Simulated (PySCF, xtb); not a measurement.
In(Cl)2(OH)(OH2) (Cl₂H₃InO₂), SMILES O.[OH][In]([Cl])[Cl] (of its parts, which are bonded in the computed structure), neutral, multiplicity 1.

GFN2-xTB in xtb at its own geometry gives an orbital gap of 3.61 eV and a dipole moment of 2.54 D.

Geometry optimised at PBE0-D3(BJ)/def2-SVP. The def2 effective core potentials stand for the cores of In; spin–orbit coupling is left out. Other conformers were not sampled.

**Question.** What does M06-2X/def2-TZVP (PySCF) give? (The exact figures need the calculation; the answer reports its results.)

**Answer.** gap 9.08 eV (levels -10.28 and -1.19 eV), dipole 3.00 D.
